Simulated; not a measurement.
`BOC(=N)Cl` + H₂O → `N=C(O)Cl` + `BO` at 400 K and 1 bar (formal hydrolysis of a C–O bond).

Calculated with an electronic-structure code (gas phase, PBE0-D4/def2-TZVP geometries, no zero-point term in ΔE). CCSD(T)/CBS adds triple-zeta CCSD(T) − MP2 to the extrapolated MP2 energy (def2 sets, frozen cores). This one scheme is used for every species. One conformer a species, not always the lowest.

```tsv
species	CCSD(T)/CBS energy (Eh)	H − E (kJ/mol)	S (J/(mol·K))
`BOC(=N)Cl`	-654.30551	153.1	343.1
H₂O	-76.37941	69.8	198.6
`N=C(O)Cl`	-628.89533	117.9	301.0
`BO`	-101.80414	108.2	244.0
```

H − E and S are ideal-gas, rigid-rotor, harmonic terms from PBE0-D4/def2-TZVP, for one conformer and one mirror image of each species. 1 Eh = 2625.50 kJ/mol, R = 8.31446 J/(mol·K).

Q: By hand: ΔE, ΔH, ΔS and ΔG.

A: ΔE = (-628.89533) + (-101.80414) − (-654.30551) − (-76.37941) = -0.01455 Eh = -38.2 kJ/mol. Δ(H − E) = 117.9 + 108.2 − 153.1 − 69.8 = 3.2, so ΔH = -35.0 kJ/mol. ΔS = 301.0 + 244.0 − 343.1 − 198.6 = 3.3 J/(mol·K). ΔG = -35.0 − 400 × (3.3)/1000 = -36.3 kJ/mol.

Q: By hand: the equilibrium constant, and the temperature at which ΔG would vanish if ΔH and ΔS stayed fixed.

A: log₁₀ K = −ΔG/(RT ln 10) = 4.7. ΔH and −TΔS have one sign here, so there is no such temperature. One of them is within its doubt of zero, so this could turn.

The number of gas molecules stays the same, so ΔS is small and ΔH decides. A doubt of 5 kJ/mol in ΔE shifts log₁₀ K by 0.7 here. Other conformers and mirror images would add mixing entropy, several J/(mol·K) or more a flexible species. These are equilibria of isolated gas molecules and say nothing of rates. Largest T1 diagnostic: 0.014 (customary marks: 0.02 for closed shells, 0.045 for open ones).

Wall-clock times of runs on species here (3 to 8 atoms): PBE0-D4/def2-TZVP relaxation (4 runs), 0.8 to 73 s each; PBE0-D4/def2-TZVP vibrational analysis (4 runs), 0.8 s to 3.9 min each. They ran on 2 threads of Arm Neoverse N1 or Arm Neoverse V1 (where recorded). Some hosts were shared with other jobs. The program was a development build.
